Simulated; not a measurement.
Ideal-gas functions of C2H5ClGa, SMILES `[CH2][Ga]([CH3])[Cl]` radical at 600 K and 1 bar, from a frequency run at PBE0-D4/def2-TZVP.

Molar mass 134.24 g/mol, point group Cs (symmetry number 1), electronic degeneracy 2, moments of inertia 100.802, 170.832, 268.507 u Å². Harmonic wavenumbers (cm⁻¹, unscaled): 41, 139, 147, 157, 201, 396, 574, 606, 651, 677, 706, 765, 1230, 1376, 1446, 1447, 3059, 3135, 3143, 3158, 3238.

Use S(trans) = R[1.5 ln M + 2.5 ln T − 1.1517]; rotational temperatures θ = 24.2544 K / I; S(rot) = R[ln(√π/σ · √(T³/θAθBθC)) + 1.5]; for each mode x = 1.438777 ν̃/T, S = R[x/(eˣ − 1) − ln(1 − e⁻ˣ)] and H = RT x/(eˣ − 1); 1 cm⁻¹ = 0.0119627 kJ/mol; R = 8.31446 J/(mol·K).

Task: By hand: the entropy, in J/(mol·K).

Result: Translation 184.5. Rotation: θ = 0.2406, 0.142, 0.0903 K, giving 121.0. Vibration, mode by mode: 27.60, 17.49, 17.03, 16.49, 14.46, 9.05, 6.28, 5.90, 5.41, 5.14, 4.86, 4.35, 1.80, 1.36, 1.19, 1.19, 0.05, 0.04, 0.04, 0.04, 0.03, in all 139.8. Electronic 5.8. Sum 451.1 J/(mol·K).

Task: By hand: H − E and G − E in kJ/mol, counted from the electronic energy.

Result: Zero-point energy ½ × 26292 × 0.0119627 = 157.3; thermal vibration 39.0; translation, rotation and pV give 4 RT = 20.0. H − E = 216.3 kJ/mol, and G − E = 216.3 − 600 × 451.1/1000 = -54.4 kJ/mol.

Vibration gives 31 % of the entropy, 62.1 J/(mol·K) of it from the modes under 150 cm⁻¹: soft modes count most, and the harmonic formula is weakest for them.

Wall times of runs on this molecule (9 atoms): PBE0-D4/def2-TZVP relaxation, 16 s; PBE0-D4/def2-TZVP vibrational analysis, 76 s. They ran on 4 threads of Intel Xeon 6975P-C. The hosts were shared, and the program was a development build.
